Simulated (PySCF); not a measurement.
Several molecules and their computed UV-vis stick spectra, shuffled. Level of theory: TDDFT CAM-B3LYP/def2-SVPD, vertical, gas phase, core orbitals frozen in the response (PySCF 2.14.0, density-fitted response routines). Geometries: PBE0-D3(BJ)/def2-SVP; one conformer of each isolated species. Triplets are in the Tamm–Dancoff approximation. Relativistic effects are left out although some hold elements past zinc.

A. `[O+]#[C-]->[Ga]([Cl])([Cl])[Cl]`
B. `C=[CH][AlH][CH]1CCCC1`
C. `[O]=[V]([F])([F])[F]`
D. `C=CC[Si@@H](N)[AsH2]`
E. `Fc1ccsn1`

Lowest singlet levels (six at most, fewer where fewer were computed) with oscillator strengths:

1. 259 nm (f 0.000); 234 nm (f 0.001); 202 nm (f 0.274); 183 nm (f 0.022); 182 nm (f 0.042); 170 nm (f 0.001); T1 3.96 eV
2. 218 nm (f 0.140); 208 nm (f 0.001); 196 nm (f 0.002); 192 nm (f 0.057); 178 nm (f 0.000); 170 nm (f 0.008); T1 4.17 eV
3. 205 nm (f 0.005); 199 nm (f 0.026); 193 nm (f 0.063); 190 nm (f 0.091); 180 nm (f 0.165); 178 nm (f 0.140); T1 4.21 eV
4. 201 nm (f 0.005); 201 nm (f 0.005); 194 nm (f 0.002); 193 nm (f 0.002 summed over 2 states); 191 nm (f 0.006); 191 nm (f 0.001); T1 5.82 eV
5. 250 nm (f 0.000); 238 nm (f 0.003 summed over 2 states); 225 nm (f 0.007); 220 nm (f 0.000 summed over 2 states); 195 nm (f 0.000); 189 nm (f 0.000 summed over 2 states); T1 4.35 eV

Task: Match each spectrum to its molecule.

Result: 1 = B, 2 = E, 3 = D, 4 = A, 5 = C.
- A: S1 at 6.17 eV, HOMO→LUMO (93%); Löwdin shares by element: HOMO chlorine 100%; LUMO (one of a set within 0.03 eV) carbon 53%, oxygen 34%, gallium 5%; HOMO -10.54 and LUMO -1.63 eV; point group C3v, 1 of its 7 listed states under f = 0.0005.
- B: S1 at 4.78 eV, HOMO→LUMO (91%); Löwdin shares by element: HOMO carbon 49% or more, aluminium 18% (atoms not listed hold the other 33%); LUMO aluminium 40%, carbon 34% or more, hydrogen 6% or more (atoms not listed hold the other 20%); HOMO -8.57 and LUMO -0.38 eV.
- C: S1 at 4.95 eV, HOMO-1/HOMO→LUMO/LUMO+1 (≥82%); for S1 the Löwdin share of vanadium is 10% in HOMO and 73% in LUMO (ligand-to-metal charge transfer by this measure); HOMO -13.16 and LUMO -3.08 eV; point group C3v, 6 of its 9 listed states under f = 0.0005.
- D: S1 at 6.06 eV, HOMO→LUMO (46%), HOMO-1→LUMO+1 (13%), HOMO→LUMO+1 (12%); Löwdin shares by element: HOMO carbon 46%, arsenic 22% (atoms not listed hold the other 31%); LUMO silicon 25%, hydrogen 17% or more, arsenic 15% (atoms not listed hold the other 43%); HOMO -8.13 and LUMO 0.79 eV.
- E: S1 at 5.69 eV, HOMO→LUMO (93%); Löwdin shares by element: HOMO sulfur 44%, carbon 30% or more, fluorine 8% (atoms not listed hold the other 17%); LUMO carbon 44% or more, sulfur 21%, nitrogen 17% (atoms not listed hold the other 18%); HOMO -8.95 and LUMO -0.17 eV; point group Cs, 1 of its 6 listed states under f = 0.0005.
A and D have S1 within 0.11 eV of each other; their strongest listed levels stand at 6.49 eV (f 0.006) and 6.88 eV (f 0.165).

A slash joins orbitals within 0.01 eV of each other, whose weights are summed (≥ marks a lower bound).

Timing: 5 timed runs behind this (TDDFT CAM-B3LYP/def2-SVPD; inputs of 5 to 21 atoms) took 12 s to 5 min of wall time each (median 3.2 min), on one thread of AMD EPYC 9R45 or Intel Xeon Platinum 8259CL (where recorded). Some hosts were shared with other jobs.
